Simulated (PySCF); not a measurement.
Isomers C4H9F3N2Si:

A. `InChI=1S/C4H9F3N2Si/c1-3(2)10(8,9)4(5,6)7/h1,8-9H2,2H3`
B. `CC/C(=N/[SiH2]N)C(F)(F)F`
C. `C(/C)=N\N([SiH3])CC(F)(F)F`
D. SMILES CC/C(=N\[SiH2]N)C(F)(F)F

Spectrum 1. ¹³C{¹H} NMR (computed): δ 174.0 (C), 125.1 (C), 34.7 (CH2), 10.5 (CH3).

Spectrum 2. ¹³C{¹H} NMR (computed): δ 136.0 (CH), 134.6 (C), 63.4 (CH2), 23.3 (CH3).

Spectrum 3. ¹³C{¹H} NMR (computed): δ 152.8 (C), 138.3 (C), 134.6 (CH2), 25.8 (CH3).

Spectrum 4. ¹³C{¹H} NMR (computed): δ 175.4 (C), 127.8 (C), 31.9 (CH2), 15.8 (CH3).

Non-relativistic Hamiltonian, one conformer, no solvent model, fast rotation and ring inversion assumed for equivalent nuclei. σ from GIAO-PBE0/pcSseg-1; structure optimised with GFN2-xTB; PySCF 2.14.0 with density-fitted response routines.

References, each an isolated molecule treated in the same way: TMS for ¹³C. Splittings of carbon signals by F and P are missing where no couplings were computed. Shifts are as computed. Against solution values, carbons near 30 ppm lie about +3 ppm off and those near 130 ppm about +5 ppm. Of 1211 compounds with measured shifts, 218 miss one by over three times the rms of a fit or turn the order of signals round; such compounds aren't used in these exercises.

Q: Match each spectrum to its structure.

A: 1–B, 2–C, 3–A, 4–D.

- Spectrum 1 (B): 4 ¹³C signals; δC 125.1 is a CF3 carbon; δC 34.7 is an sp3 CH2.
- Spectrum 2 (C): 4 ¹³C signals; δC 134.6 is a CF3 carbon; δC 63.4 is an sp3 CH2 bonded to N.
- Spectrum 3 (A): 4 ¹³C signals; δC 152.8 is a fully substituted alkene carbon; δC 138.3 is a CF3 carbon.
- Spectrum 4 (D): 4 ¹³C signals; δC 127.8 is a CF3 carbon; δC 31.9 is an sp3 CH2.

Cost: 4 timed runs behind this (PBE0/pcSseg-1 NMR shielding; inputs of 19 atoms) took 44 to 83 s of wall time each, on one thread of Arm Neoverse N1 or Arm Neoverse V2. The hosts were shared with other jobs, which can slow a run.
